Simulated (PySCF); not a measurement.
## Mt⁸²⁺: fine-structure interval

Mt⁸²⁺ [Ar] 3d9 [3d3/2^4 3d5/2^5, M_J = 5/2] → Mt⁸²⁺ [Ar] 3d9 [3d3/2^3 3d5/2^6, M_J = 3/2], as a difference of total energies. Computed with PySCF 2.14 in an uncontracted even-tempered set (14 s from 35 bohr⁻², ratio 2.8; 13 p from 45 bohr⁻², ratio 2.8; 8 d from 45 bohr⁻², ratio 2.8; 3 f from 160 bohr⁻², ratio 3), with the two-component X2C-1e Hamiltonian. Correlated levels: [Ne] frozen; the 58 highest virtual spinors dropped. "Screened" scales the spin-orbit matrix elements by Boettger's factors to mimic the two-electron term; Breit and QED terms are absent.

```json
{"method": "GHF (screened spin-orbit)", "fine-structure interval (cm⁻¹)": "3456100"}
{"method": "GMP2 (screened spin-orbit)", "fine-structure interval (cm⁻¹)": "3455000"}
{"method": "GHF (bare spin-orbit)", "fine-structure interval (cm⁻¹)": "3814100"}
```
